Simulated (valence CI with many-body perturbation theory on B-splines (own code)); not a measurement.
Rf⁹⁰⁺: what each term of the Hamiltonian does

Calculated by configuration interaction combined with many-body perturbation theory (CI+MBPT): four valence electrons over a frozen Dirac-Fock core [Ne], a basis of 11 s, 11 p, 9 d, 7 f, 5 g, 2 h, 1 i functions for each j, with the one-electron correlation potential Σ1 (screened to all orders), the two-electron term Σ2, the three-electron term Σ3, Breit, model QED; selected single and double excitations, second order for the rest (own B-spline code, finite nucleus).

The last digits are not significant, and no measured levels were compared; by estimate large intervals hold to a few tenths of a per cent, small ones and those within an open d or f shell to about a per cent.

Each rung adds one term. CI alone is the Dirac-Coulomb CI over the frozen core; QED comes last and gives the full result, which names the levels. Energies are above (3s^2 3p1/2^2) J=0 on the same rung, in × 10³ cm⁻¹.

Levels are named by their leading jj configuration (3d3/2^4 stands for four electrons in 3d with j = 3/2), which in mixed levels can hold well under half, so a name can repeat and another be missing. Letters in brackets count levels of one name in rising energy.

```tsv
Level	CI alone	+ Σ1	+ Σ2	+ Σ3	+ Breit	Full
(3s^2 3p1/2 3p3/2) J=1	16036	16040	16044	16043	15861	15862
(3s^2 3p1/2 3p3/2) J=2	16149	16154	16157	16156	15961	15962
(3s 3p1/2^2 3p3/2) J=2	18484	18485	18486	18487	18416	18300
(3s 3p1/2^2 3p3/2) J=1	18747	18748	18748	18748	18650	18559
(3s^2 3p1/2 3d3/2) J=2	18834	18835	18836	18835	18638	18599
(3s^2 3p1/2 3d3/2) J=1	19496	19498	19491	19489	19344	19279
(3s 3p1/2^2 3d3/2) J=1	21318	21316	21315	21314	21258	21102
(3s 3p1/2^2 3d3/2) J=2	21430	21428	21426	21425	21359	21202
(3s^2 3p1/2 3d5/2) J=2	22264	22269	22267	22265	22019	21990
(3s^2 3p1/2 3d5/2) J=3	22318	22322	22322	22320	22053	22024
(3s 3p1/2^2 3d5/2) J=3	24723	24724	24721	24720	24586	24437
(3s 3p1/2^2 3d5/2) J=2	24902	24903	24900	24898	24774	24625
(3s^2 3p3/2^2) J=2	32288	32297	32303	32303	31939	31940
(3s^2 3p3/2^2) J=0	32526	32535	32541	32540	32192	32193
(3s 3p1/2 3p3/2^2) J=2 [a]	34353	34359	34366	34366	34118	34004
(3s 3p1/2 3p3/2^2) J=3	34630	34636	34641	34641	34369	34255
(3s 3p1/2 3p3/2^2) J=0	34681	34687	34693	34693	34438	34340
(3s 3p1/2 3p3/2^2) J=2 [b]	34863	34869	34872	34872	34571	34488
(3s 3p1/2 3p3/2^2) J=1 [a]	34898	34904	34907	34907	34622	34533
(3s 3p1/2 3p3/2^2) J=1 [b]	35090	35096	35096	35096	34856	34737
(3s^2 3p3/2 3d3/2) J=3	35362	35368	35369	35367	34989	34950
(3s^2 3p3/2 3d3/2) J=0	35485	35491	35490	35488	35165	35108
(3s^2 3p3/2 3d3/2) J=1	35498	35504	35501	35500	35179	35112
(3s^2 3p3/2 3d3/2) J=2	35529	35535	35532	35530	35217	35139
(3s 3p1/2 3p3/2 3d3/2) J=2 [a]	37000	37002	37007	37007	36770	36610
(3s 3p1/2 3p3/2 3d3/2) J=0	37044	37047	37052	37052	36826	36669
(3s 3p1/2 3p3/2 3d3/2) J=1 [a]	37083	37085	37090	37089	36849	36693
(3s 3p1/2 3p3/2 3d3/2) J=3 [a]	37180	37183	37187	37186	36922	36766
(3s 3p1/2 3p3/2 3d3/2) J=4	37424	37426	37430	37429	37141	36986
(3s 3p1/2 3p3/2 3d3/2) J=2 [b]	37390	37392	37393	37393	37200	37007
(3s 3p1/2 3p3/2 3d3/2) J=2 [c]	37547	37550	37551	37550	37274	37133
```

Problem. How does the ionisation energy move along the ladder, and which term matters most?

Solution. CI alone 15795, + Σ1 15797, + Σ2 15797, + Σ3 15797, + Breit 15758, + QED 15754 eV. The largest step is Breit, -39 eV. NIST lists 15800 ± 300 eV (theoretical).

Cost: the calculation behind this took 3 min (wall time) on one thread of Arm Neoverse V2. The host was shared with other jobs, which can slow a run.
